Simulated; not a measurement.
The numbers below are computed, except where a source is named.
Th III, configuration [Rn] 5f1 6d0.75 7p0.25 (fractional occupations, a model configuration). Code: a radial shooting solver on a logarithmic mesh with Libxc functionals. Model: scalar-relativistic Kohn-Sham, PBEsol, spin-unpolarised, spherical densities, finite nucleus; Fermi nuclear charge, rms radius 5.7848 fm.

Radial electron density D(r) = 4 pi r^2 rho(r):

```
   r/bohr * D(r) (the largest magnitude, 176, reaches the edge; | marks zero)
 0.002134 |               *
 0.002524 |                  *
 0.002986 |                     *
 0.003532 |                         *
 0.004179 |                             *
 0.004943 |                                *
 0.005847 |                                    *
 0.006917 |                                      *
 0.008182 |                                       *
 0.009679 |                                       *
  0.01145 |                                      *
  0.01354 |                                    *
  0.01602 |                                   *
  0.01895 |                                   *
  0.02242 |                                     *
  0.02652 |                                         *
  0.03137 |                                               *
  0.03711 |                                                    *
   0.0439 |                                                      *
  0.05193 |                                                    *
  0.06143 |                                               *
  0.07267 |                                           *
  0.08597 |                                            *
   0.1017 |                                                *
   0.1193 |                                                    *
   0.1412 |                                                 *
    0.167 |                                        *
   0.1975 |                                *
   0.2337 |                               *
   0.2764 |                                   *
    0.327 |                                    *
   0.3868 |                            *
   0.4576 |                   *
   0.5413 |             *
   0.6403 |           *
   0.7575 |          *
    0.896 |       *
     1.06 |     *
    1.254 |   *
    1.483 |  *
    1.755 | *
    2.076 | *
    2.455 |*
    2.904 *
    3.436 *
    4.064 *
    4.808 *
    5.687 *
    6.728 *
    7.958 *
    9.414 *
    11.14 *
```

D(r) has 4 maxima, at r = 0.00893, 0.0436, 0.122, 0.302 bohr, and minima at 0.0179, 0.0775, 0.216 bohr, inside which lie 1.85, 10.91, 30.05 electrons.

The calculation behind this took 0.21 s (wall time) on one thread (processor not recorded).
